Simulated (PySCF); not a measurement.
Ga2(mu-AsH2)2(H)4 (As2Ga2H8), SMILES [GaH2][AsH2].[GaH2][AsH2] (of the two monomers; the molecule is their bridged dimer), neutral, multiplicity 1.

Coordinates come from a PBE-D3(BJ)/def2-SVP optimisation. The isomer is the one that the SMILES or the coordinates give; other isomers of the formula were not compared.

Level of theory: PBE-D3(BJ)/def2-SVP (PySCF).

Frequencies are harmonic and unscaled.

| mode | ν (cm⁻¹) | IR (km/mol) | moving atoms (share of kinetic energy) |
|---|---|---|---|
| 1 | 30 | 0.2 | Ga 48 %, As 44 % |
| 2 | 47 | 0.2 | Ga 48 %, As 48 % |
| 3 | 72 | 0.0 | As 54 %, Ga 34 %, H 12 % |
| 4 | 79 | 1.3 | H 89 %, Ga 8 % |
| 5 | 83 | 0.3 | H 91 % |
| 6 | 195 | 0.0 | Ga 76 %, As 22 % |
| 7 | 249 | 7.0 | Ga 50 %, As 47 % |
| 8 | 267 | 0.1 | H 91 %, Ga 9 % |
| 9 | 271 | 0.0 | Ga 72 %, As 26 % |
| 10 | 392 | 135.1 | H 98 % |
| 11 | 501 | 28.7 | H 99 % |
| 12 | 510 | 21.9 | H 96 % |
| 13 | 529 | 2.5 | H 97 % |
| 14 | 572 | 3.4 | H 96 % |
| 15 | 602 | 34.9 | H 97 % |
| 16 | 631 | 0.1 | H 98 % |
| 17 | 675 | 70.2 | H 100 % |
| 18 | 693 | 285.4 | H 98 % |
| 19 | 949 | 11.5 | H 99 % |
| 20 | 950 | 17.2 | H 99 % |
| 21 | 1228 | 418.0 | H 100 % |
| 22 | 1232 | 130.7 | H 98 % |
| 23 | 1251 | 735.8 | H 99 % |
| 24 | 1463 | 0.0 | H 100 % |
| 25 | 1922 | 0.1 | H 99 % |
| 26 | 1926 | 263.9 | H 99 % |
| 27 | 2116 | 6.9 | H 99 % |
| 28 | 2116 | 113.6 | H 99 % |
| 29 | 2136 | 6.5 | H 99 % |
| 30 | 2136 | 132.8 | H 99 % |
